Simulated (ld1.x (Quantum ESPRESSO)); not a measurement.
**BLYP ultrasoft dataset for Cr, fully relativistic all-electron reference.**

- Element: Cr
- Generator: ld1.x (Quantum ESPRESSO) 7.5
- Type: ultrasoft
- Functional: BLYP
- Relativity: fully relativistic
- Frozen core: [Ar]
- Valence charge: 6
- Reference configuration: 3d5 4s0.75 4p0.25
- Partial waves: 4s (bound): rcut 1.70, rcutus 2.35 bohr; 4s channel at 3.05 Ry: rcut 1.70, rcutus 2.35 bohr; 4p (bound): rcut 3.45, rcutus 4.65 bohr; 4p channel at 3.6 Ry: rcut 3.45, rcutus 4.65 bohr; 3d (bound): rcut 1.70, rcutus 2.05 bohr; 3d channel at 1 Ry: rcut 1.70, rcutus 2.05 bohr; 4f channel at 0.05 Ry: rcut 3.50, rcutus 4.40 bohr; 4f channel at 0.55 Ry: rcut 3.50, rcutus 4.40 bohr
- Local potential: all-electron potential smoothed inside 2.35 bohr (lloc = -1)
- Core correction: none
- Augmentation charge: PSQ, inside the norm-conserving radii

Open shells are filled in proportion to 2j + 1 (rel_dist='average').

All-electron outer shells of the reference configuration (BLYP, scalar-relativistic, ld1.x):

```
shell  level (eV)  outermost node (bohr)  outermost maximum (bohr)
   3s      -74.13                   0.36                      0.78
   3p      -45.66                   0.33                      0.80
   4s       -4.25                   1.12                      2.71
   3d       -3.22                      –                      0.84
   4p       -1.16                   1.25                      3.89
```

Does this generation succeed?

No. ld1.x (Quantum ESPRESSO) 7.5 stopped with "run_pseudo: Errors in PS-KS equation": the pseudo-atom solver did not find the valence states with the expected number of nodes, which is the usual sign of a ghost state. Before that it printed "Warning: n=1, l=0 expected 0 nodes, found 1".

Time and hardware: the run behind this lasted 0.75 s of wall time on one thread (processor not recorded).
